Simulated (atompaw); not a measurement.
Reading a pseudo-wave (Am (Z = 95))

Columns: radius, all-electron u(r) and pseudo u(r) of the 5f shell (level -8.81 eV) of americium in the configuration [Xe] 4f14 5d10 5f7 6s2 6p6 6d0 7s1 7p0; PBE, scalar-relativistic, PAW (atompaw) scheme, atompaw 4.2.0.5.

```json
{"r (bohr)": "0.115", "all-electron": "-0.2404", "pseudo": "0.0000"}
{"r (bohr)": "0.231", "all-electron": "-0.4626", "pseudo": "0.0003"}
{"r (bohr)": "0.346", "all-electron": "-0.2189", "pseudo": "0.0013"}
{"r (bohr)": "0.462", "all-electron": "0.1845", "pseudo": "0.0040"}
{"r (bohr)": "0.577", "all-electron": "0.5288", "pseudo": "0.0093"}
{"r (bohr)": "0.692", "all-electron": "0.7571", "pseudo": "0.0183"}
{"r (bohr)": "0.808", "all-electron": "0.8788", "pseudo": "0.0320"}
{"r (bohr)": "0.923", "all-electron": "0.9212", "pseudo": "0.0509"}
{"r (bohr)": "1.038", "all-electron": "0.9137", "pseudo": "0.0752"}
{"r (bohr)": "1.154", "all-electron": "0.8768", "pseudo": "0.1048"}
{"r (bohr)": "1.269", "all-electron": "0.8249", "pseudo": "0.1385"}
{"r (bohr)": "1.385", "all-electron": "0.7657", "pseudo": "0.1752"}
{"r (bohr)": "1.500", "all-electron": "0.7053", "pseudo": "0.2125"}
{"r (bohr)": "1.615", "all-electron": "0.6462", "pseudo": "0.2486"}
{"r (bohr)": "1.731", "all-electron": "0.5896", "pseudo": "0.2812"}
{"r (bohr)": "1.846", "all-electron": "0.5372", "pseudo": "0.3079"}
{"r (bohr)": "1.962", "all-electron": "0.4885", "pseudo": "0.3271"}
{"r (bohr)": "2.077", "all-electron": "0.4443", "pseudo": "0.3374"}
{"r (bohr)": "2.192", "all-electron": "0.4041", "pseudo": "0.3388"}
{"r (bohr)": "2.308", "all-electron": "0.3674", "pseudo": "0.3316"}
{"r (bohr)": "2.423", "all-electron": "0.3345", "pseudo": "0.3174"}
{"r (bohr)": "2.538", "all-electron": "0.3047", "pseudo": "0.2980"}
{"r (bohr)": "2.654", "all-electron": "0.2776", "pseudo": "0.2757"}
{"r (bohr)": "2.769", "all-electron": "0.2533", "pseudo": "0.2530"}
{"r (bohr)": "2.885", "all-electron": "0.2312", "pseudo": "0.2312"}
{"r (bohr)": "3.000", "all-electron": "0.2114", "pseudo": "0.2114"}
```

(1) How many radial nodes do the two functions have?

(2) Is the pseudo-wave norm-conserving?

Results:

(1) The all-electron 5f function has n − l − 1 = 1; the pseudo-wave has 0, since the states of the same l below it are removed with the core.

(2) No, it belongs to a PAW set: the norm inside the radius is not constrained, and the difference is carried by the augmentation charge.

Time and hardware: the atompaw run behind this needed 12 s of wall time on one thread (processor not recorded).
